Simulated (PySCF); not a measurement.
Isomers of C9H9FN2, mass 164.075 u with the commonest isotopes. The calculation used PBE0/pcSseg-1 in PySCF (dipole) on a GFN2-xTB geometry, gas phase. One conformer each, none proved a minimum here; rigid rotors.

Problem. Order these by rotational constant B, largest first.
A. `[N:1]#[C:2][C@@H:3]1[CH2:4][CH2:5][CH2:6][C@@H:7]2[C@@H:8]([C:9]#[N:10])[C@:11]12[F:12]` with C2–C3–C4–C5 -73°, C3–C4–C5–C6 -68°, C4–C5–C6–C7 49°, C5–C6–C7–C8 55°
B. `[F:1][c:2]1[cH:3][cH:4][cH:5][cH:6][c:7]1[N:8]1[CH2:9][CH2:10][CH:11]=[N:12]1` with C6–C7–N8–C9 180°
C. `[F:1][c:2]1[cH:3][cH:4][cH:5][c:6]([N:7]2[CH2:8][CH2:9][CH:10]=[N:11]2)[cH:12]1` with C5–C6–N7–C8 180°
D. `[CH3:1][N:2]([CH3:3])[C@:4]12[CH:5]=[C:6]([F:7])[C@:8]3([C:9]#[N:10])[C@H:11]1[C@H:12]23` with C1–N2–C4–C5 65°
E. `[CH3:1][CH2:2][n:3]1[n:4][cH:5][c:6]2[cH:7][c:8]([F:9])[cH:10][cH:11][c:12]12` with C1–C2–N3–N4 92°

Solution. A (827.1 MHz), B (695.8 MHz), D (643.4 MHz), E (629.6 MHz), C (561.6 MHz).

Problem. Order these by radius of gyration √(Σ m r²/M), smallest first.
A. `[F:1][c:2]1[cH:3][cH:4][cH:5][c:6]([N:7]2[CH2:8][CH2:9][CH:10]=[N:11]2)[cH:12]1` with C5–C6–N7–C8 180°
B. `[CH3:1][N:2]([CH3:3])[C@:4]12[CH:5]=[C:6]([F:7])[C@:8]3([C:9]#[N:10])[C@H:11]1[C@H:12]23` with C1–N2–C4–C5 65°
C. `[CH3:1][CH2:2][c:3]1[cH:4][n:5]2[c:6]([F:7])[cH:8][cH:9][cH:10][c:11]2[n:12]1` with C1–C2–C3–C4 -94°
D. `[N:1]#[C:2][C@@H:3]1[CH2:4][CH2:5][CH2:6][C@@H:7]2[C@@H:8]([C:9]#[N:10])[C@:11]12[F:12]` with C2–C3–C4–C5 -73°, C3–C4–C5–C6 -68°, C4–C5–C6–C7 49°, C5–C6–C7–C8 55°

Solution. D (2.293 Å), B (2.440 Å), C (2.475 Å), A (2.605 Å).

Problem. Order these by rotational constant A, largest first.
A. `[F:1][c:2]1[cH:3][cH:4][cH:5][cH:6][c:7]1[N:8]1[CH2:9][CH2:10][CH:11]=[N:12]1` with C6–C7–N8–C9 180°
B. `[F:1][c:2]1[cH:3][cH:4][cH:5][c:6]([N:7]2[CH2:8][CH2:9][CH:10]=[N:11]2)[cH:12]1` with C5–C6–N7–C8 180°
C. `[CH3:1][N:2]([CH3:3])[C@:4]12[CH:5]=[C:6]([F:7])[C@:8]3([C:9]#[N:10])[C@H:11]1[C@H:12]23` with C1–N2–C4–C5 65°
D. `[CH3:1][CH2:2][n:3]1[n:4][cH:5][c:6]2[cH:7][c:8]([F:9])[cH:10][cH:11][c:12]12` with C1–C2–N3–N4 92°
E. `[N:1]#[C:2][C@@H:3]1[CH2:4][CH2:5][CH2:6][C@@H:7]2[C@@H:8]([C:9]#[N:10])[C@:11]12[F:12]` with C2–C3–C4–C5 -73°, C3–C4–C5–C6 -68°, C4–C5–C6–C7 49°, C5–C6–C7–C8 55°

Solution. B (2329 MHz), D (2122 MHz), A (2068 MHz), C (1956 MHz), E (1320 MHz).

```json
{"SMILES": "CN(C)[C@]12C=C(F)[C@]3(C#N)[C@H]1[C@@H]32", "point group": "Cs", "Ia (u·Å²)": "258.33", "Ib (u·Å²)": "785.50", "Ic (u·Å²)": "909.71", "κ": "-0.87", "μa (D)": "5.56", "μb (D)": "0.02", "μc (D)": "0.00"}
{"SMILES": "Fc1cccc(N2CCC=N2)c1", "point group": "Cs", "Ia (u·Å²)": "216.95", "Ib (u·Å²)": "899.85", "Ic (u·Å²)": "1110.46", "κ": "-0.89", "μa (D)": "3.45", "μb (D)": "1.10", "μc (D)": "0.00"}
{"SMILES": "CCc1cn2c(F)cccc2n1", "point group": "C1", "Ia (u·Å²)": "255.90", "Ib (u·Å²)": "773.12", "Ic (u·Å²)": "981.89", "κ": "-0.81", "μa (D)": "1.28", "μb (D)": "0.88", "μc (D)": "0.23"}
{"SMILES": "Fc1ccccc1N1CCC=N1", "point group": "Cs", "Ia (u·Å²)": "244.33", "Ib (u·Å²)": "726.30", "Ic (u·Å²)": "964.32", "κ": "-0.78", "μa (D)": "1.99", "μb (D)": "0.64", "μc (D)": "0.00"}
{"SMILES": "N#C[C@@H]1CCC[C@@H]2[C@@H](C#N)[C@]12F", "point group": "C1", "Ia (u·Å²)": "382.91", "Ib (u·Å²)": "611.04", "Ic (u·Å²)": "730.91", "κ": "-0.57", "μa (D)": "5.01", "μb (D)": "4.54", "μc (D)": "1.26"}
{"SMILES": "CCn1ncc2cc(F)ccc21", "point group": "C1", "Ia (u·Å²)": "238.13", "Ib (u·Å²)": "802.71", "Ic (u·Å²)": "992.37", "κ": "-0.85", "μa (D)": "1.76", "μb (D)": "1.73", "μc (D)": "0.18"}
```

Timing: 6 timed runs behind this (PBE0/pcSseg-1 NMR shielding; inputs of 21 atoms) took 52 s to 2.8 min of wall time each (median 86 s), on one thread of Arm Neoverse N1 or Arm Neoverse V2 (where recorded). Some hosts were shared with other jobs.
